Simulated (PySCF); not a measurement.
CH4N2OSi, SMILES N#CO[SiH2]N. Heavy atoms are numbered as in [N:1]#[C:2][O:3][SiH2:4][NH2:5]. Hydrogens are named by the atom that carries them.

The structure is a stationary point at B3LYP-D3(BJ)/def2-SVP. The structure was generated by enumeration, and PubChem lists no compound with its InChIKey, so it may never have been made. One conformer was computed; it need not be the lowest.

Method: PBE/def2-TZVP in PySCF.

ESP charges are fitted to the potential on shells at 1.4 to 2.0 van der Waals radii. Atomic charges (e), one atom of each kind:

```
atom        Mulliken  meta-Löwdin  Löwdin  ESP fit    IAO
----------  --------  -----------  ------  -------  -----
N1             -0.08        -0.31    0.00    -0.52  -0.34
C2             -0.01         0.26   -0.43     0.44   0.29
O3             -0.22        -0.48    0.22    -0.26  -0.50
Si4 (SiH2)      0.39         0.90    0.15     0.63   1.06
N5 (NH2)       -0.56        -0.69   -0.23    -1.00  -0.83
H on Si4       -0.01        -0.09   -0.02    -0.06  -0.12
H on N5         0.24         0.25    0.17     0.42   0.28
```

Computed Mayer and Wiberg (Löwdin basis) orders of the bonds:
```csv
bond,Mayer,Wiberg
N1–C2,3.01,3.33
C2–O3,1.23,1.91
O3–Si4,0.90,1.25
Si4–N5,1.32,1.66
```
